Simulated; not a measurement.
Relaxed structures of C₂H₆BO (charge +1), closed shell (PBE0-D4/def2-TZVP; forces vanish, vibrations not checked; lower isomers may exist, and structures with a doubtful reference or unclear bonds are left out; Å). Computed with an electronic-structure code (basis: def2-TZVPP); correlated methods freeze the cores.

(1) Rank them by CCSD(T) energy, lowest first, and give each one's height above the lowest. Links in brackets join atoms within 1.22 times the sum of their covalent radii (1.1 for two metals). (Judge from chemistry; the value comes from the calculation.)
A.
C₂H₆BO ([BH2][OH][CH][CH2]), total charge +1
```
10
angstrom
B -0.3766 1.2850 -1.0053
C 0.6692 -0.5659 1.3564
C 0.2885 -0.9337 0.1623
O -0.6174 -0.0552 -0.5909
H -1.2770 1.7693 -1.5973
H 0.6778 1.7140 -0.6986
H -1.4625 -0.4728 -0.8337
H 0.5363 -1.8048 -0.4258
H 0.3356 0.3455 1.8379
H 1.3591 -1.2074 1.8922
```
B.
C₂H₆BO ([BH2][CH][CH][OH2]), total charge +1
```
10
angstrom
B -0.4015 1.2544 -0.6907
C -0.5471 -0.2836 -0.7779
C -0.0327 -1.0758 0.1436
O 0.6082 -0.4424 1.2795
H -0.8949 2.0085 -1.4562
H 0.2590 1.7426 0.2093
H -1.0750 -0.7804 -1.5859
H -0.0310 -2.1510 0.2666
H 0.6424 0.5419 1.0756
H 1.4726 -0.8142 1.5361
```
C.
C₂H₆BO ([BH2][CH2][CH][OH]), total charge +1
```
10
angstrom
B -0.7960 1.1896 -0.7762
C -0.0783 -0.2541 -0.7825
C -0.0770 -0.7712 0.5416
O 0.9426 -0.9741 1.2639
H -0.5174 1.8938 -1.6887
H -1.5869 1.4610 0.0661
H -0.8848 -0.7393 -1.3679
H -1.0105 -0.9742 1.0676
H 1.7951 -0.8164 0.8166
H 0.8677 -0.2919 -1.3222
```

T1 diagnostic: at most 0.016. The restricted Hartree–Fock reference is unstable towards an unrestricted one at one or more of these structures.

## Answers

(1) By the calculation: A (0.0 kJ/mol), C (16.2 kJ/mol), B (102.3 kJ/mol). Heights count from the lowest.

For scale, one of the runs: CCSD(T)/def2-TZVPP, 208 basis functions, launched by `dft run in.yaml --threads 2 --pin off --events-out ev --progress --plain --max-ram 4352MiB`. The run took 74 s on 2 CPU threads of an Arm Neoverse V2 (shared host), with 2.9 GiB of host memory at its peak.
